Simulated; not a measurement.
Spin states of cyclohexasilane, started from a rough parent molecule geometry. Each multiplicity (1, 3) was relaxed separately from this start (or a copy with other small noise):

```xyz
18

Si    -1.2873     1.3609    -1.2092
Si     0.7929     2.0891    -0.4588
Si     2.2379     0.2760    -0.1668
Si     1.2961    -1.3388     1.1860
Si    -0.7795    -2.0459     0.4342
Si    -2.2440    -0.2915     0.1509
H     -1.1319     0.7486    -2.5758
H     -2.2423     2.4661    -1.4527
H      1.3547     3.1668    -1.2681
H      0.5403     2.6994     0.8456
H      2.4420    -0.3403    -1.4898
H      3.5691     0.7135     0.2266
H      2.2310    -2.4909     1.5084
H      1.1412    -0.7528     2.5674
H     -1.3275    -3.1885     1.2728
H     -0.5870    -2.7194    -0.8344
H     -2.4516     0.3238     1.5223
H     -3.5541    -0.6763    -0.2584
```

Charge 0. Energies are electronic, without zero-point terms. Runs at multiplicity 5 are not shown (unconverged, doubtful or too high), so this orders the listed states alone. The multiplicity alone is fixed; the spatial state is the one that the search reached.

Q: What spin state does r2SCAN/def2-SVP (unrestricted) prefer here?

A: Singlet < triplet. The singlet lies lowest; the triplet follows 67.9 kcal/mol above it.

```csv
state,ΔE (kcal/mol),<S²>,point group,bonding,Hessian
singlet,0.0,0.00,D3d,same bonds,minimum
triplet,67.9,2.01,C1,[SiH2][SiH2][SiH2][SiH2][SiH2][SiH2],minimum
```

- singlet: Bond lengths (Å): Si1–Si2 2.351, Si1–Si6 2.351, Si1–H7 1.498, Si1–H8 1.498, Si2–Si3 2.351, Si2–H9 1.498, Si2–H10 1.498, Si3–Si4 2.351 (the first ones only); angles (°): Si2–Si1–Si6 109.1, Si2–Si1–H7 108.9, Si2–Si1–H8 110.8, Si6–Si1–H7 108.9, Si6–Si1–H8 110.8, H7–Si1–H8 108.3, Si1–Si2–Si3 109.1, Si1–Si2–H9 110.8 (the first ones only).
- triplet: Distances (Å): Si1–Si2 2.333, Si1–H7 1.496, Si1–H8 1.498, Si2–Si3 2.361, Si2–H9 1.499, Si2–H10 1.496, Si3–Si4 2.349, Si3–H11 1.498 (the first ones only); angles (°): Si2–Si1–H7 116.6, Si2–Si1–H8 111.6, H7–Si1–H8 109.4, Si1–Si2–Si3 112.0, Si1–Si2–H9 106.1, Si1–Si2–H10 112.0, Si3–Si2–H9 109.0, Si3–Si2–H10 109.6 (the first ones only).
